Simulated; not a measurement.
The gradient vanishes at this geometry of MoH4.

```xyz
5

Mo     0.0024    -0.3123    -0.4217
H      1.4399     0.5316    -0.3402
H      0.0018     0.9428     0.6274
H     -1.4173     0.5644    -0.3810
H     -0.0267    -1.7265     0.5154
```
Charge 0, spin multiplicity 1.

Problem. Is this stationary point a minimum or a saddle point for PBE0/def2-TZVP with def2 ECPs, unrestricted as run? Give the evidence from the Hessian.

Solution. Minimum. Vibrational wavenumbers (cm⁻¹): 372, 514, 756, 781, 897, 1906 (the lowest ones). At this level the state lies 6.79 kcal/mol above the end found at multiplicity 3. With <S²> = 1.00, this M_S = 0 solution mixes singlet and triplet and is not a pure singlet. Spin–orbit coupling is left out, which matters for heavy atoms.
